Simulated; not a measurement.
Bk-, 98 electrons, occupied as [Rn] 5f10 7s2.

All-electron calculation, scalar-relativistic Kohn-Sham, PBEsol, spin-polarised, spherical densities, finite nucleus; open shells are filled with parallel spins first (spin-orbit coupling, left out, can overturn this in heavy ions); Fermi nuclear charge, rms radius 5.82 fm (estimated from 0.836 A^(1/3) + 0.57 fm); hard spherical wall at 3 bohr. Program: a radial shooting solver on a logarithmic mesh with Libxc functionals.

Energy parts (hartree):
part                       energy
total                 -32035.8904
kinetic                38545.4991
electron-nucleus      -82050.3704
Hartree                11983.6571
exchange-correlation    -514.6762

Orbitals (lengths in bohr, moments of r in powers of bohr):
orbital  occ.  eigenvalue (hartree)   <1/r>
1s up       1             -4849.970   135.2
1s down     1             -4849.970   135.2
2s up       1             -924.5217   31.92
2s down     1             -924.5211   31.92
2p up       3             -753.2062   25.86
2p down     3             -753.2056   25.86
3s up       1             -236.2123   11.71
3s down     1             -236.1965   11.71
3p up       3             -189.2325   10.02
3p down     3             -189.2159   10.02
3d up       5             -151.6309   9.235
3d down     5             -151.6178   9.236
4s up       1             -60.85829   5.127
4s down     1             -60.84764   5.127
4p up       3             -45.54031   4.446
4p down     3             -45.53111   4.446
4d up       5             -31.23844   4.014
4d down     5             -31.22824   4.014
4f up       7             -16.49694   3.676
4f down     7             -16.48136   3.676
5s up       1             -12.66989   2.351
5s down     1             -12.62025   2.355
5p up       3              -7.82434   2.007
5p down     3              -7.76063   2.011
5d up       5              -3.04514   1.670
5d down     5              -2.96928   1.674
5f up       7               1.17693   1.077
5f down     3               1.25216   1.070
6s up       1              -0.76627  0.9674
6s down     1              -0.69407  0.9616
6p up       3               0.31987  0.7865
6p down     3               0.37644  0.7802
6d up       0               1.45352  0.6755
6d down     0               1.49460  0.6712
6f up       0               2.91684  0.7995
6f down     0               2.95597  0.8063
7s up       1               2.00614  0.7331
7s down     1               2.04480  0.7348
7p up       0               2.95304  0.7750
7p down     0               2.99583  0.7768

The highest occupied level is 7s down at 55.642 eV. The configuration is held as typed, so some empty levels lie below it. The density falls to 0.001 e/bohr^3 at r = 2.91 bohr. The electron density at the nucleus is 1.053e+07 e/bohr^3 (large components only). Summed over all electrons, <r^2> = 61.56 bohr^2, which gives a Langevin (diamagnetic) susceptibility term of -48.8 x 10^-6 cm^3/mol.

Timing: the calculation behind this took 0.41 s on one thread (processor not recorded).
